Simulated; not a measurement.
A made-up structure of CH3BOS, closed shell:

```json
{"atom": "S1", "x (Å)": "-0.8375", "y (Å)": "0.3871", "z (Å)": "-1.4624"}
{"atom": "C2", "x (Å)": "-0.3146", "y (Å)": "0.0335", "z (Å)": "0.1756"}
{"atom": "B3", "x (Å)": "0.8527", "y (Å)": "-0.8912", "z (Å)": "0.4609"}
{"atom": "O4", "x (Å)": "1.1010", "y (Å)": "0.4057", "z (Å)": "0.5556"}
{"atom": "H5", "x (Å)": "-1.0775", "y (Å)": "-0.4498", "z (Å)": "-0.3793"}
{"atom": "H6", "x (Å)": "-1.0102", "y (Å)": "0.3185", "z (Å)": "0.9580"}
{"atom": "H7", "x (Å)": "1.4328", "y (Å)": "-1.9151", "z (Å)": "0.5806"}
```

It is relaxed with PBE-D4/def2-SVP and then PBE0-D4/def2-TZVP. Atoms count as bonded within 1.22 times the sum of their covalent radii (H–H: 0.88 Å). The end point is not checked to be a true minimum.

(1) Does its bonding change? (Judge from chemistry; the calculation decides.)

Results:

(1) By the calculation: Yes. Formed: none; broken: C2–H5.

Where it ends: The first stage lowers the energy by 3.05 eV in 15 steps. It ends as CH₃BOS ([SH][CH]1[BH][O]1):
```tsv
atom	x (Å)	y (Å)	z (Å)
S1	-1.2721	0.3326	-0.9953
C2	-0.2775	0.1323	0.4441
B3	0.8481	-0.8619	0.6157
O4	1.2148	0.3711	0.3002
H5	-1.0442	-0.8678	-1.5529
H6	-0.6756	0.6995	1.2791
H7	1.3532	-1.9171	0.7981
```

Labels in which every atom is bracketed show which atoms are joined, not bond orders.

For scale, one of the runs: PBE0-D4/def2-TZVP relaxation, 148 basis functions, launched by `dft run in.yaml --threads 2 --pin off --events-out ev --progress --plain --max-ram 4352MiB`. The run took about 21 s on 2 CPU threads of an Intel Xeon 6975P-C (shared host).
